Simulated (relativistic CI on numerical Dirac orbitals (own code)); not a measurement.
Sensitivity of the levels of Lr⁸⁶⁺ to α and to the nuclear radius

Calculated at this level of theory: Dirac-Coulomb-Breit CI, KLI orbitals optimised for each configuration, derivatives by finite differences, unscaled Slater integrals, QED left out (own radial code, finite nucleus).

Configurations in the expansion (outside the closed core [Ne]): 3s2 3p5, 3s2 3p4 3d, 3s 3p6, 3s2 3p3 3d2, 3s 3p5 3d, 3p5 3d2, 3s 3p4 3d2, 3p6 3d. Levels of other configurations are missing.

With x = (α/α₀)² − 1 an excitation energy changes as ω = ω₀ + qx; K = 2q/ω₀ is the relative enhancement. Terms are leading LS components, so labels can repeat. The field-shift factor is F = δν/δ⟨r²⟩ for the transition from the lowest level.

Lowest level 3s2 3p5 2P°_3/2.

```
               Level  ω₀ (cm⁻¹)   q (cm⁻¹)      K  F (GHz/fm²)
   3s2 3p4 3d 2D_3/2    2988548     334600  0.224          288
   3s2 3p4 3d 4D_5/2    3074466     330700  0.215          297
   3s2 3p4 3d 4P_1/2    3085889     342200  0.222          256
   3s2 3p4 3d 2F_7/2    3086863     302500  0.196          303
   3s2 3p4 3d 2D_3/2    3362377     347500  0.207          319
   3s2 3p4 3d 2F_7/2    5924079  3.381e+06   1.14          723
   3s2 3p4 3d 4F_9/2    5942354  3.367e+06   1.13          747
   3s2 3p4 3d 2P_1/2    6069519  3.423e+06   1.13          592
 3s2 3p3 3d2 4F°_3/2    6136954     691700  0.225          657
 3s2 3p3 3d2 2F°_5/2    6218970     687000  0.221          642
 3s2 3p3 3d2 2G°_7/2    6221243     665000  0.214          668
 3s2 3p3 3d2 4D°_1/2    6229766     699400  0.225          611
   3s2 3p4 3d 2D_5/2    6317721  3.416e+06   1.08          737
   3s2 3p4 3d 2P_3/2    6409913  3.427e+06   1.07          742
   3s2 3p4 3d 2D_5/2    6465203  3.429e+06   1.06          703
 3s2 3p3 3d2 2P°_3/2    6558117     733100  0.224          665
 3s2 3p3 3d2 4G°_9/2    9020548  3.713e+06  0.823         1090
 3s2 3p3 3d2 4F°_7/2    9089855  3.733e+06  0.821         1070
3s2 3p3 3d2 2H°_11/2    9237075  3.701e+06  0.801         1100
 3s2 3p3 3d2 4D°_3/2    9243268  3.773e+06  0.816         1000
 3s2 3p3 3d2 2F°_5/2    9243539  3.758e+06  0.813         1040
 3s2 3p3 3d2 4P°_1/2    9251372  3.773e+06  0.816         1020
 3s2 3p3 3d2 4D°_5/2    9254850   3.77e+06  0.815         1070
```

At this charge energies of transitions that change n are usually good to better than 1 %, and those within a shell (Δn = 0) to a few per cent.
